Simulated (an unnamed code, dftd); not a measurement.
System: C₃H₂O₃, charge 0, singlet. C3H2O3 (1,3-dioxol-2-one, SMILES o1c(=O)occ1).
B3LYP-D3(BJ)/def2-TZVP minimum from the unnamed code:
```xyz
8

O      1.9459    -0.0062     0.3247
C      0.7774    -0.0025     0.1297
O      0.0317     1.0642    -0.2984
C     -1.2802     0.6419    -0.3957
C     -1.3433    -0.6335    -0.0422
O     -0.0735    -1.0641     0.2915
H     -2.0112     1.3573    -0.7212
H     -2.1448    -1.3441     0.0276
```

Property: enthalpy of formation at 298 K (by atomisation, with harmonic B3LYP-D3(BJ) thermal terms and the atoms' measured values of the G2/97 table; no spin-orbit terms), in kJ/mol. Radicals and triplets start from unrestricted determinants; spin-orbit coupling is neglected. Correlated methods leave the cores frozen. Rows without X2C or -DK are non-relativistic. CBS(X,Y): correlation extrapolated as X^-3, Hartree-Fock from the larger set. A bracket is a step between two methods taken in the basis named. Functionals run without relativity, which enters their misses. 'core' is core correlation in cc-pwCVTZ, 'X2C' scalar relativity in cc-pVTZ-DK, both at CCSD(T). Where a partner has so few electrons that a lower coupled-cluster level is exact, that level stands in.

Measured: -100.0 kcal/mol, -418.6 kJ/mol (CRC Handbook, as tabulated in the package chemicals); atomic spin-orbit terms, which the calculations lack, would raise the computed values.

The tabulated value was not checked at its source.

### Question
Rank these levels by their absolute error against that value, smallest first: r2SCAN/def2-TZVPD (unnamed code); CCSDT(Q)/cc-pVDZ (unnamed code); HF/cc-pVQZ (unnamed code); CCSD(T)/cc-pVTZ (unnamed code); PBE0-D3(BJ)/def2-TZVPD (unnamed code + dftd3).

### Answer
r2SCAN/def2-TZVPD (-436.5 kJ/mol, error -17.9), PBE0-D3(BJ)/def2-TZVPD (-446.4 kJ/mol, error -27.8), CCSD(T)/cc-pVTZ (-268.9 kJ/mol, error 149.7), CCSDT(Q)/cc-pVDZ (-58.0 kJ/mol, error 360.6), HF/cc-pVQZ (915.5 kJ/mol, error 1334.1)

The large coupled-cluster errors come mainly from the incomplete basis sets: atomisation energies are too small in cc-pVTZ and far too small in cc-pVDZ, which raises the enthalpy of formation.
